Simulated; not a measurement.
**Which is lower?**

Two relaxed structures of C2H5BN (charge +1), closed shell (PBE0-D4/def2-TZVP; forces vanish, vibrations not checked).

A:

```
9
angstrom
B 0.3231 0.3338 0.5538
C 0.0300 1.2122 -0.6497
N -0.0976 -1.1183 0.5125
C -0.4122 -2.2114 0.5032
H -0.1927 2.2384 -0.3441
H -0.7085 0.8454 -1.3612
H 0.9971 1.2924 -1.1818
H 0.8937 0.5948 1.5598
H -0.7107 -3.2488 0.4946
```

B:

B1  (-0.472, -2.186, 0.543)
C2  (0.374, 0.216, 0.419)
N3  (-0.059, -0.985, 0.465)
C4  (0.040, 1.175, -0.620)
H5  (-0.382, 2.067, -0.134)
H6  (-0.629, 0.783, -1.382)
H7  (0.981, 1.539, -1.060)
H8  (1.044, 0.535, 1.224)
H9  (-0.855, -3.290, 0.608)
(Å)

Computed with an electronic-structure code (basis: def2-TZVPP); correlated methods freeze the cores. B3LYP uses VWN-RPA correlation.

Which structure is lower at CCSD(T), and by how much? (To be estimated.)

Computed: A, by 2.67 kcal/mol (electronic energy, against the other). By their contacts, A is C₂H₅BN ([CH][N][BH][CH3]), total charge +1 and B is C₂H₅BN ([BH][N][CH][CH3]), total charge +1.

Do the other methods give the same order? (Judge from chemistry; the calculation decides.)

Computed: Not all: PBE-D4, r2SCAN-D4, PBE0-D4, B3LYP-D4, wB97M-V, HF give the other order.

```tsv
method	E(B) − E(A) (kcal/mol)
PBE-D4	-4.56
r2SCAN-D4	-3.70
PBE0-D4	-4.52
B3LYP-D4	-4.01
wB97M-V	-2.34
HF	-2.09
MP2	4.18
CCSD	2.65
CCSD(T)	2.67
```

T1 diagnostic: at most 0.016.

Labels in which every atom is bracketed show which atoms are joined, not bond orders.

For scale, one of the runs: CCSD(T)/def2-TZVPP, 194 basis functions, launched by `dft run in.yaml --threads 2 --pin off --events-out ev --progress --plain --max-ram 4352MiB`. Hardware: 2 CPU threads of an Intel Xeon 6975P-C, shared host. Wall time 16 s; peak host memory 2.4 GiB.
